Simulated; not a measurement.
Reactions of CH₈BNSi, SMILES `BN(C)[SiH3]`.

Isolated molecules relaxed with PBE0-D4/def2-TZVP; ΔE leaves out vibrations. CCSD(T)/CBS is the MP2 limit (def2-TZVPP, def2-QZVPP) plus CCSD(T) − MP2 in def2-TZVPP, frozen cores. This one scheme is used for every species, atoms too. DFT in def2-TZVPP. Open shells (•) are unrestricted, without spin–orbit coupling. Spin–orbit coupling would lower the free atoms: a little for B, C, Si. For Br, Ge outer-core shells are correlated without core-valence functions, so the limit isn't a true one: a few kJ/mol of doubt a bond, and 10 to 20 or more in all where bonds break to atoms. Scalar relativity is left out up to krypton. Each species was taken in one conformer, which may not be the lowest.

```
                                                          reaction  B2PLYP (kJ/mol)  ωB97M-V (kJ/mol)  r2SCAN-D4 (kJ/mol)
     `BN(C)[SiH3]` + `CO[SiH](O)Br` → `CO[SiH](Br)O[SiH3]` + `BNC`              -72               -68                 -69
         `BN(C)[SiH3]` + `C[SiH](F)P` → `BP[SiH](C)F` + `CN[SiH3]`              104               107                  97
               `BN(C)[SiH3]` + `COB(O)O` → `COB(O)O[SiH3]` + `BNC`              -45               -42                 -44
       `BN(C)[SiH3]` + `C[BH][AlH2]` → `CC[BH][AlH2]` + `BN[SiH3]`              -27               -27                 -27
                       `BN(C)[SiH3]` + `NCS` → `BNCS` + `CN[SiH3]`              -14               -12                 -14
         `BN(C)[SiH3]` + `BN[SiH2]F` → `BN([SiH3])[SiH2]F` + `BNC`               -3                -4                  -4
                         `BN(C)[SiH3]` → B• + C• + 8 H• + N• + Si•             4187              4239                4217
`BN(C)[SiH3]` + `[OH][AlH][CH2]S` → `B[O][AlH][CH2]S` + `CN[SiH3]`                4                 7                   7
    `BN(C)[SiH3]` + `B[CH2][GeH3]` → `B[CH]([SiH3])[GeH3]` + `BNC`               28                23                  22
     `BN(C)[SiH3]` + `O[CH2][GeH3]` → `BO[CH2][GeH3]` + `CN[SiH3]`               -7                -4                  -5
```

Problem. Give the CCSD(T)/CBS values in the same order. (Estimate.)

Solution. The program gave: -69, 103, -41, -27, -9, -4, 4214, 10, 23, -2 kJ/mol.

Largest T1 diagnostic: 0.015, for `BP[SiH](C)F`.

Wall times of runs on species here (8 to 13 atoms): PBE0-D4/def2-TZVPP single point (22 runs), 0.85 to 7 s each on 2 to 4 threads, plus one NVIDIA H100 GPU for 2 of the runs; B97M-V/def2-TZVPP single point (15 runs), 2.5 to 18 s each on 2 to 4 threads; PBE0-D4/def2-TZVP relaxation (22 runs), 4.7 s to 2.5 min each on 2 to 4 threads, plus one NVIDIA H100 GPU for 3 of the runs; PBE0-D4/def2-TZVP vibrational analysis (15 runs), 28 s to 3.8 min each on 2 to 4 threads. They ran on various AMD EPYC, Arm Neoverse and Intel Xeon processors (where recorded). Some hosts and some GPUs were shared with other jobs. The program was a development build.
